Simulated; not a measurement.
Reactions of Ge2H6S (`[GeH3][S][GeH3]`).

Computed with an electronic-structure code on PBE0-D4/def2-TZVP structures; ΔE is electronic, products minus reactants. CCSD(T)/CBS adds triple-zeta CCSD(T) − MP2 to the extrapolated MP2 energy (def2 sets, frozen cores). This one scheme is used for every species. For Ge outer-core shells are correlated without core-valence functions, which leaves a few kJ/mol of doubt a bond. Scalar relativity is left out up to krypton. Each species was taken in one conformer, which may not be the lowest.

| reaction | CCSD/CBS(def2) (kJ/mol) | MP2/CBS(def2) (kJ/mol) | CCSD(T)/CBS(def2) (kJ/mol) |
| --- | --- | --- | --- |
| `[GeH3][S][GeH3]` + `BO` → `B[O][GeH3]` + `[SH][GeH3]` | 28 | 35 | 30 |
| `[GeH3][S][GeH3]` + `SB(Cl)Cl` → `Cl[B](Cl)[GeH3]` + `S[S][GeH3]` | 165 | 175 | 165 |
| `[GeH3][S][GeH3]` + `CN[SiH2]F` → `C[N]([GeH3])[SiH2]F` + `[SH][GeH3]` | 43 | 44 | 42 |
| `[GeH3][S][GeH3]` + `[SiH3][SiH2]S` → `[SiH3][SiH2][S][GeH3]` + `[SH][GeH3]` | -1 | -1 | -1 |
| `[GeH3][S][GeH3]` + `C=CN[SiH2]Cl` → `C=C[N]([GeH3])[SiH2]Cl` + `[SH][GeH3]` | 40 | 39 | 38 |
| `[GeH3][S][GeH3]` + `O[SiH](O)F` → `O[SiH](F)[O][GeH3]` + `[SH][GeH3]` | 10 | 18 | 13 |
| `[GeH3][S][GeH3]` + `OCBCl` → `ClBC[O][GeH3]` + `[SH][GeH3]` | 37 | 42 | 39 |
| `[GeH3][S][GeH3]` + `[CH3][Al]([OH])[F]` → `[CH3][Al]([F])[O][GeH3]` + `[SH][GeH3]` | 15 | 23 | 18 |
| `[GeH3][S][GeH3]` + `NCS` → `NC[S][GeH3]` + `[SH][GeH3]` | -3 | -3 | -4 |
| `[GeH3][S][GeH3]` + `BS` → `B[S][GeH3]` + `[SH][GeH3]` | 11 | 13 | 12 |

Largest T1 diagnostic: 0.015, for `BS`.

Wall-clock times of runs on species here (5 to 14 atoms): PBE0-D4/def2-TZVP relaxation (23 runs), 3.9 s to 2.4 min each on 2 to 4 threads, plus one NVIDIA H100 GPU for 2 of the runs; PBE0-D4/def2-TZVP vibrational analysis (19 runs), 8 s to 3.4 min each on 2 to 4 threads, plus one NVIDIA H100 GPU for one of the runs. They ran on various AMD EPYC, Arm Neoverse and Intel Xeon processors (where recorded). Some hosts and some GPUs were shared with other jobs. The program was a development build.
